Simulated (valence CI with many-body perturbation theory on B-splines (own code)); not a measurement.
The numbers below are computed, except where a source is named.
# Md XXXI: what the settings do

Level of theory: valence CI with perturbative core correlation (CI+MBPT): three valence electrons over a frozen Dirac-Fock core [Xe] 4f14, radial functions for each j: 6 s, 6 p, 5 d, 5 f, 1 g, with the one-electron correlation potential Σ1, the two-electron term Σ2, the three-electron term Σ3, Breit, model QED; selected CI, second order for the rest, scaled by the run's own slope (own B-spline code, finite nucleus).

The last digits are not significant, and no measured levels were compared; by estimate large intervals hold to a few tenths of a per cent, small ones and those within an open d or f shell to about a per cent. Only levels of the ground parity were solved; by the run's estimate the other parity begins above the list, which can be wrong where configurations are misplaced.

The reference run has the lowest level (5d3/2^3) J=3/2 and an ionisation energy of 921.704 eV. Its largest variational space holds 2313 state functions.

Levels are named by their leading jj configuration (3d3/2^4 stands for four electrons in 3d with j = 3/2), which in mixed levels can hold well under half, so a name can repeat and another be missing. Letters in brackets count levels of one name in rising energy.

Changed runs:
A. hole-hole ladder in Σ2 on → off
B. size limit of the variational space 10000 → 3000
C. scale of Σ1 1 → 0; logarithmic knot step 0.27 → 0.4
D. logarithmic knot step 0.27 → 1.1 (bad on purpose)

Excitation energies of the reference run in cm⁻¹, and shifts in cm⁻¹:

```csv
Level,Reference,A,B,C,D
(5d3/2^2 5d5/2) J=5/2 [a],147636,-1151,0,-1561,+5415
(5d3/2^2 5d5/2) J=3/2,159498,-486,0,-1545,+5374
(5d3/2^2 5d5/2) J=7/2,170640,-1132,0,-1592,+5493
(5d3/2^2 5d5/2) J=9/2,171237,-1734,0,-1574,+5427
(5d3/2^2 5d5/2) J=1/2,171237,+69,0,-1559,+5415
(5d3/2^2 5d5/2) J=5/2 [b],220030,+1097,0,-1621,+5618
(5d3/2 5d5/2^2) J=7/2 [a],315107,-1407,0,-3108,+10805
(5d3/2 5d5/2^2) J=9/2,326247,-1788,0,-3140,+10893
(5d3/2 5d5/2^2) J=3/2 [a],334656,+292,0,-3117,+10881
(5d3/2 5d5/2^2) J=1/2,340925,+449,0,-3129,+10887
(5d3/2 5d5/2^2) J=5/2 [a],342764,-271,0,-3091,+10746
(5d3/2 5d5/2^2) J=11/2,347021,-2208,0,-3148,+10877
Ionisation energy (eV),921.704,-0.247,0,-2.480,+1.493
```

No effect on these energies: B.

Run times: 5 timed runs behind this took 25 to 53 s of wall time each (median 50 s), on one thread of Arm Neoverse V2. The hosts were shared with other jobs.
